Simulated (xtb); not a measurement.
Input for xtb:
```
$ xtb mol.xyz --gfn 2 --chrg 1 --opt vtight --json

# file mol.xyz
4

F     -0.86666724    -1.04426394     0.04278764
C     -0.22533764     0.02229631     0.04849807
F     -0.82313120     1.09892104     0.01993799
I      1.82604243    -0.03402348     0.05373217
```

**Question.** What does this run give for the total energy at the end of the optimisation, HOMO-LUMO gap?

**Answer.** 
```
Quantity                                             Value
-------------------------------------------  -------------
total energy at the end of the optimisation  -14.817862 Ha
HOMO-LUMO gap                                      2.24 eV
```
